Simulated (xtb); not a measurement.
Cl$_{4}$V, charge -1, singlet, at a GFN2-xTB geometry of the parent state (such geometries of metal compounds can be far from the true shape) (a state made from the parent by changing its charge); GFN0-xTB (xtb 6.7.1).

Input for xtb:
```
$ xtb mol.xyz --gfn 0 --chrg -1 --uhf 0 --json

# file mol.xyz
5

V      0.00000000     0.00000000     0.00000000
Cl     1.68640898    -0.39049992    -1.07430154
Cl     0.63181644     0.30687967     1.91238648
Cl    -0.90946576     1.55036739    -0.95907361
Cl    -1.40875965    -1.46674714     0.12098867
```

Output, abridged:

```
   ID    Z sym.   atoms
    1   23 V      1
    2   17 Cl     2-5

           -------------------------------------------------
          |                Calculation Setup                |
           -------------------------------------------------

           -------------------------------------------------
          |                 G F N 0 - x T B                 |
           -------------------------------------------------

          ...................................................
          :                      SETUP                      :
          :.................................................:
          :  # basis functions                  50          :
          :  # atomic orbitals                  45          :
          :  # shells                           15          :
          :  # electrons                        34          :
          :  electronic temp.          300.0000000     K    :
          :  accuracy                    1.0000000          :
          :  -> integral cutoff          0.2500000E+02      :
          :  -> integral neglect         0.1000000E-07      :
          ...................................................

         :::::::::::::::::::::::::::::::::::::::::::::::::::::
         ::                     SUMMARY                     ::
         :::::::::::::::::::::::::::::::::::::::::::::::::::::
         :: total energy             -20.467277578144 Eh    ::
         :: gradient norm              0.069503765177 Eh/a0 ::
         :: HOMO-LUMO gap              0.164337523937 eV    ::
         ::.................................................::
         :: H0 energy                -19.146943189262 Eh    ::
         :: repulsion energy           0.021984023430 Eh    ::
         :: electrostat energy        -1.340058747552 Eh    ::
         :: -> Gsolv                   0.000000000000 Eh    ::
         ::    -> Gsasa                0.000000000000 Eh    ::
         ::    -> Gshift               0.000000000000 Eh    ::
         :: dispersion energy         -0.002259664760 Eh    ::
         :: short-range corr.          0.000000000000 Eh    ::
         :: add. restraining           0.000000000000 Eh    ::
         :: total charge              -1.000000000000 e     ::
         :::::::::::::::::::::::::::::::::::::::::::::::::::::

           -------------------------------------------------
          |                Property Printout                |
           -------------------------------------------------

    * Orbital Energies and Occupations

         #    Occupation            Energy/Eh            Energy/eV
      -------------------------------------------------------------
         1        2.0000           -0.9764146             -26.5696
       ...           ...                  ...                  ...
         5        2.0000           -0.4744482             -12.9104
         6        2.0000           -0.4554534             -12.3935
         7        2.0000           -0.4540644             -12.3557
         8        2.0000           -0.4540644             -12.3557
         9        2.0000           -0.4509548             -12.2711
        10        2.0000           -0.4508962             -12.2695
        11        2.0000           -0.4450980             -12.1117
        12        2.0000           -0.4450980             -12.1117
        13        2.0000           -0.4415597             -12.0155
        14        2.0000           -0.4378966             -11.9158
        15        2.0000           -0.4378966             -11.9158
        16        2.0000           -0.4374892             -11.9047
        17        1.9200           -0.2887785              -7.8581 (HOMO)
        18        0.0800           -0.2827392              -7.6937 (LUMO)
        19                         -0.2547685              -6.9326
        20                         -0.2547685              -6.9326
        21                         -0.2344250              -6.3790
        22                         -0.0638904              -1.7385
        23                         -0.0627229              -1.7068
        24                         -0.0627229              -1.7068
        25                         -0.0618114              -1.6820
        26                         -0.0609699              -1.6591
        27                         -0.0609699              -1.6591
        28                         -0.0601149              -1.6358
       ...                                ...                  ...
        45                          0.5935594              16.1516
      -------------------------------------------------------------
                  HL-Gap            0.0060393 Eh            0.1643 eV
             Fermi-level            0.0000000 Eh            0.0000 eV

     #   Z          covCN         q      C6AA      α(0)
     1  23 V        3.089     0.827   131.733    22.644
     2  17 Cl       0.788    -0.457   111.902    16.169
     3  17 Cl       0.788    -0.457   111.902    16.169
     4  17 Cl       0.788    -0.457   111.902    16.169
     5  17 Cl       0.788    -0.457   111.902    16.169

 Mol. C6AA /au·bohr⁶  :       2874.974759
 Mol. C8AA /au·bohr⁸  :     154083.334471
 Mol. α(0) /au        :         87.320786

Wiberg/Mayer (AO) data.
largest (>0.10) Wiberg bond orders for each atom

 ---------------------------------------------------------------------------
     #   Z sym  total        # sym  WBO       # sym  WBO       # sym  WBO
 ---------------------------------------------------------------------------
     1  23 V    2.132 --     5 Cl   0.533     3 Cl   0.533     4 Cl   0.533
                             2 Cl   0.533
     2  17 Cl   0.580 --     1 V    0.533
     3  17 Cl   0.580 --     1 V    0.533
     4  17 Cl   0.580 --     1 V    0.533
     5  17 Cl   0.580 --     1 V    0.533
 ---------------------------------------------------------------------------

Topologies differ in total number of bonds
Writing topology from bond orders to xtbtopo.mol

 dipole moment from electron density (au)
     X       Y       Z
  -0.0000  -0.0000   0.0000  total (Debye):    0.000

           -------------------------------------------------
          | TOTAL ENERGY              -20.467277578144 Eh   |
          | GRADIENT NORM               0.069503765177 Eh/α |
          | HOMO-LUMO GAP               0.164337523937 eV   |
           -------------------------------------------------

normal termination of xtb
```
